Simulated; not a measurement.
`C=C[SiH]([SiH3])Cl` → `C=C[SiH3]` + `[SiH]Cl` at 298.15 K and 1 bar (silylene formation by 1,1-elimination).

Isolated molecules relaxed with PBE0-D4/def2-TZVP; ΔE leaves out vibrations. CBS: MP2 limit from def2 TZ/QZ plus the TZ coupled-cluster correction, frozen cores. This one scheme is used for every species. One conformer a species, not always the lowest.

| species | CCSD(T)/CBS energy (Eh) | H − E (kJ/mol) | S (J/(mol·K)) |
| --- | --- | --- | --- |
| `C=C[SiH]([SiH3])Cl` | -1118.27749 | 229.5 | 383.0 |
| `C=C[SiH3]` | -368.76077 | 190.7 | 286.4 |
| `[SiH]Cl` | -749.43948 | 30.7 | 251.4 |

H − E and S are ideal-gas, rigid-rotor, harmonic terms from PBE0-D4/def2-TZVP, for one conformer and one mirror image of each species. 1 Eh = 2625.50 kJ/mol, R = 8.31446 J/(mol·K).

Task: By hand: ΔE, ΔH, ΔS and ΔG.

Result: ΔE = (-368.76077) + (-749.43948) − (-1118.27749) = 0.07724 Eh = 202.8 kJ/mol. Δ(H − E) = 190.7 + 30.7 − 229.5 = -8.1, so ΔH = 194.7 kJ/mol. ΔS = 286.4 + 251.4 − 383.0 = 154.8 J/(mol·K). ΔG = 194.7 − 298.15 × (154.8)/1000 = 148.5 kJ/mol.

Task: By hand: the equilibrium constant, and the temperature at which ΔG would vanish if ΔH and ΔS stayed fixed.

Result: log₁₀ K = −ΔG/(RT ln 10) = -26.0. ΔG = 0 at ΔH/ΔS = 1258 K.

The number of gas molecules changes by +1, which sets the sign of ΔS. A doubt of 5 kJ/mol in ΔE shifts log₁₀ K by 0.9 here. Other conformers and mirror images would add mixing entropy, several J/(mol·K) or more a flexible species. These are equilibria of isolated gas molecules and say nothing of rates. Largest T1 diagnostic: 0.013 (customary marks: 0.02 for closed shells, 0.045 for open ones).

Wall times of runs on species here (3 to 12 atoms): PBE0-D4/def2-TZVP relaxation (3 runs), 5.5 to 27 s each; PBE0-D4/def2-TZVP vibrational analysis (3 runs), 11 s to 2.4 min each. They ran on 2 to 4 threads of Intel Xeon Platinum 8581C (where recorded). Some hosts were shared, so the times are rough. The program was a development build.
